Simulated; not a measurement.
The cluster In₂As₃. Total charge 0; doublet. Geometry relaxed at r2SCAN-D4/def2-SVP.

```csv
atom,x (Å),y (Å),z (Å)
In1,0.9555,-1.5944,1.8131
In2,-1.1455,2.0963,-1.0176
As3,-1.2145,-0.3950,0.3864
As4,0.3305,-0.8726,-1.3828
As5,1.0741,0.7656,0.2009
```

In the def2 sets In takes a core potential; there is no spin–orbit coupling. The structure comes from a short search, and lower isomers may exist.

(1) Estimate the harmonic wavenumbers at UKS r2SCAN-D4/def2-SVP (unscaled). Is this a minimum?

## Answers

(1) 41, 71, 74, 111, 139, 170, 216, 233, 319 cm⁻¹. Yes, no mode is imaginary beyond noise. Zero-point energy 8.2 kJ/mol. Run time 2.4 min (4 threads of Arm Neoverse V2 on a shared host).
